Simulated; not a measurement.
Ideal-gas functions of `[F][GeH2][C](F)(F)F` at 600 K and 1 bar, from a frequency run at PBE0-D4/def2-TZVP.

Molar mass 162.63 g/mol, point group Cs (symmetry number 1), electronic degeneracy 1, moments of inertia 129.865, 315.489, 350.134 u Å². Harmonic wavenumbers (cm⁻¹, unscaled): 39, 119, 201, 254, 314, 478, 527, 562, 645, 711, 742, 774, 851, 1140, 1165, 1211, 2195, 2213.

Use S(trans) = R[1.5 ln M + 2.5 ln T − 1.1517]; rotational temperatures θ = 24.2544 K / I; S(rot) = R[ln(√π/σ · √(T³/θAθBθC)) + 1.5]; for each mode x = 1.438777 ν̃/T, S = R[x/(eˣ − 1) − ln(1 − e⁻ˣ)] and H = RT x/(eˣ − 1); 1 cm⁻¹ = 0.0119627 kJ/mol; R = 8.31446 J/(mol·K).

Q: By hand: the entropy, in J/(mol·K).

A: Translation 186.9. Rotation: θ = 0.1868, 0.0769, 0.0693 K, giving 125.7. Vibration, mode by mode: 28.02, 18.77, 14.46, 12.56, 10.87, 7.62, 6.90, 6.44, 5.47, 4.82, 4.54, 4.27, 3.69, 2.14, 2.04, 1.87, 0.27, 0.26, in all 135.0. Electronic 0.0. Sum 447.6 J/(mol·K).

Q: By hand: H − E and G − E in kJ/mol, counted from the electronic energy.

A: Zero-point energy ½ × 14141 × 0.0119627 = 84.6; thermal vibration 39.4; translation, rotation and pV give 4 RT = 20.0. H − E = 144.0 kJ/mol, and G − E = 144.0 − 600 × 447.6/1000 = -124.6 kJ/mol.

Vibration gives 30 % of the entropy, 46.8 J/(mol·K) of it from the modes under 150 cm⁻¹: soft modes count most, and the harmonic formula is weakest for them.

Wall times of runs on this molecule (8 atoms): PBE0-D4/def2-TZVP relaxation, 29 s; PBE0-D4/def2-TZVP vibrational analysis, 2.3 min. They ran on 4 threads of Arm Neoverse V1. The hosts were shared, so the times are rough. The program was a development build.
